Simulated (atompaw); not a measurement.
## Building the PAW (atompaw) potential for barium (Ba) (PBE, scalar-relativistic).

```
Element                 : Ba (Z = 56)
Generator               : atompaw 4.2.0.5
Type                    : PAW
Functional              : PBE
Relativity              : scalar-relativistic
Frozen core             : [Kr] 4d10
Valence charge          : 10
Reference configuration : 5s2 5p6 5d0 6s0.5 6p0 (charge +1.5)
Partial waves           : 5s (bound): rc 2.20 bohr; 6s (bound): rc 3.00 bohr; 5p (bound): rc 3.00 bohr; 6p (bound, empty): rc 3.00 bohr; 5d (bound, empty): rc 3.00 bohr; 5d channel at 0.1 Ry: rc 3.00 bohr
Local potential         : troulliermartins scheme with l = 3 at 1 Ry, radius 2.20 bohr
Core correction         : smooth core density matched at 2.15 bohr
Augmentation charge     : besselshape compensation charge, radius 2.60 bohr; PAW radius 3.00 bohr; waves and projectors: custom rrkj gramschmidtortho
```

All-electron outer shells of the reference configuration (PBE, scalar-relativistic, ld1.x):

```tsv
shell	level (eV)	outermost node (bohr)	outermost maximum (bohr)
4d	-98.66	0.32	0.70
5s	-42.55	0.80	1.47
5p	-27.53	0.86	1.67
6s	-9.96	1.94	3.71
5d	-9.91	1.00	2.34
6p	-7.06	2.29	4.59
```

(1) Does the generator finish with these settings?

## Answers

(1) No. atompaw 4.2.0.5 stopped with "atompaw: The overlap operator has at least one negative eigenvalue!": the overlap operator built from these waves and projectors is not positive definite.

The atompaw run behind this lasted 2.8 s of wall time on one thread (processor not recorded).
